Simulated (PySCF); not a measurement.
**Dipole response of Lr⁷⁷⁺ (lawrencium, charge +77)**

[Ar] 3d8, high-spin 3F determinant. All numbers are calculated (PySCF 2.14, the spin-free X2C one-electron Hamiltonian (Gaussian nucleus), in an uncontracted even-tempered set (16 s from 27 bohr⁻², ratio 2.5; 13 p from 36 bohr⁻², ratio 2.5; 7 d from 36 bohr⁻², ratio 2.5; 4 f from 140 bohr⁻², ratio 2.7; 3 g from 200 bohr⁻², ratio 2.7)). Coupled (time-dependent) response in atomic units; α is the mean over directions.

```csv
method,mean α (bohr³),C₆ (like pair),S(−4)
UHF,0.0003590,1.487e-05,6.527e-08
PBE0,0.0003601,1.489e-05,6.721e-08
```

S(−4) is the Cauchy moment in α(ω) = α(0) + S(−4) ω² + …

Spin-orbit coupling is absent.

α(iu) at UHF:

| u (hartree) | α(iu) (bohr³) |
| --- | --- |
| 0 | 0.0003590 |
| 20.0 | 0.0003368 |
| 40.0 | 0.0002969 |
| 80.0 | 0.0002400 |
| 120 | 0.0002046 |
| 160 | 0.0001769 |
| 200 | 0.0001533 |
| 300 | 0.0001079 |
| 400 | 7.773e-05 |
| 600 | 4.430e-05 |
| 1000 | 1.937e-05 |

A single London oscillator, α(iu) = α/(1 + u²/ω²), gives C₆ = (3/4) ω α². Matching the computed C₆ needs ω = 4 × 1.487e-05 / (3 × 0.0003590²) = 154 hartree.

For an ion, C₆ is the dispersion term alone; charge-induced terms of lower order in 1/R come first.

Spin-orbit coupling is strong in this species (close to jj coupling), so the high-spin LS determinant is a model state, not a physical level.
